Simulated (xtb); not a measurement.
C3H7FSi, SMILES [SiH2](F)CC=C. All values are semi-empirical tight-binding results from xtb (GFN2-xTB unless named), good for trends rather than for accurate numbers. Coordinates come from a GFN2-xTB optimisation. One conformer was computed; it need not be the lowest.

Optimised geometry:

```xyz
12

Si     1.1149    -0.2208     0.1363
F      2.2063     0.8195    -0.4401
C     -0.5804     0.6278    -0.0290
C     -1.6868    -0.2170     0.5000
C     -2.5995    -0.8132    -0.2452
H      1.2347    -1.4013    -0.7049
H      1.5066    -0.4322     1.5223
H     -0.5535     1.5727     0.5200
H     -0.7685     0.8670    -1.0777
H     -1.7002    -0.3421     1.5752
H     -2.6101    -0.7077    -1.3179
H     -3.3750    -1.4264     0.1807
```

```json
{
  "orbital_gap": "4.91 eV",
  "dipole_moment": "1.43 D",
  "zero_point_energy": "55.0 kcal/mol",
  "G − E(el) at 298.15 K (modified RRHO)": "35.5 kcal/mol",
  "static polarisability (D4 model)": "67.8 bohr³",
  "solvation energy, GFN2-xTB/ALPB(water)": "-0.2 kcal/mol",
  "solvation energy, GFN2-xTB/ALPB(chcl3)": "-3.6 kcal/mol"
}
```

Computed atomic charges and the Wiberg bond orders between heavy atoms:
charges (e) Si1 0.54, F2 -0.28, C3 -0.15, C4 -0.04, C5 -0.10, H6 -0.07, H7 -0.07, H8 0.04, H9 0.04, H10 0.02, H11 0.03, H12 0.03. Bond orders Si1–F2 1.08, Si1–C3 0.87, C3–C4 1.06, C4–C5 1.96.
